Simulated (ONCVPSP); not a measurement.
## What the settings do to the ONCV potential of americium (Am)

Base potential:

americium (Am), optimised norm-conserving Vanderbilt (ONCV), made with ONCVPSP 4.0.1 (PBE, fully relativistic). Core [Xe] 4f14, reference 5d10 5f6 6s2 6p6 6d1 7s2. Waves: 6s+7s: rc 2.65 bohr, ncon 3, nbas 7, qcut 4.2 1/bohr, 2 projectors; 6p: rc 2.60 bohr, ncon 3, nbas 6, qcut 6.2 1/bohr, 1 projector; 5d+6d: rc 1.15 bohr, ncon 4, nbas 8, qcut 12.9 1/bohr, 2 projectors; 5f: rc 1.05 bohr, ncon 4, nbas 7, qcut 11.9 1/bohr, 1 projector. Local part: polynomial inside 1.05 bohr (lpopt 5, dvloc0 4 Ha). Core correction: none.

Open shells are filled in proportion to 2j + 1.

Cutoffs, loose and tight: the cutoffs (Ha) at which the residual kinetic energy of the hardest occupied pseudo-wave falls to 1 and 0.1 mHa per electron. They do not see the model core or the augmentation charge, which bear on the density cutoff. Test errors are all-electron minus pseudo excitation energies from the reference, over the configurations 5d10 5f7 6s2 6p6 6d0 7s2; 5d10 5f7 6s2 6p6 6d0 7s1; 5d10 5f7 6s2 6p6 6d0 7s0; 5d10 5f7 6s2 6p6 6d0 7s1.5. A dash means not determined; rows that change the core or the reference have their own tests.

A true bound ghost makes a file unfit for plane-wave use even where its test errors are small: the radial tests pick states by their node count and pass the ghost by.

| change | outcome | cutoff, loose | cutoff, tight | bound ghosts | GHOST(+) flags above zero | largest test error (meV) |
| --- | --- | --- | --- | --- | --- | --- |
| base | generated | 69 Ha | 158 Ha | s, p3/2, p1/2 | none | +44 |
| f: qcut 7.4 | generated | 180 Ha | 232 Ha | s, p3/2, p1/2 | none | +44 |
| f: qcut 9 | generated | 170 Ha | 195 Ha | s, p3/2, p1/2 | none | +44 |
| f: qcut 11.3 | generated | 83 Ha | 170 Ha | s, p3/2, p1/2 | none | +44 |
| f: qcut 14.2 | generated | 78 Ha | 90 Ha | s, p3/2, p1/2 | none | +44 |
| f: qcut 16.2 | generated | 86 Ha | 102 Ha | s, p3/2, p1/2 | none | +44 |
| f: qcut 17.6 | generated | 93 Ha | 112 Ha | s, p3/2, p1/2 | none | +44 |

Question: What comes out with this change to the base: f: qcut 12.8?

Answer: outcome: generated; cutoff, loose: 72 Ha; cutoff, tight: 88 Ha; bound ghosts: s, p3/2, p1/2; GHOST(+) flags above zero: none; largest test error (meV): +44.

Reading the sweep of the qcut of the f channel (base included, trends over the rows without a ghost): Bound ghosts are found at 7.4, 9, 11.3, 11.9, 12.8, 14.2, 16.2, 17.6 1/bohr. Every judged row has one, so this setting neither creates nor removes them.

Time and hardware: 8 timed runs behind this took 7.9 to 8.3 s of wall time each (median 8.1 s), on one thread (processor not recorded).
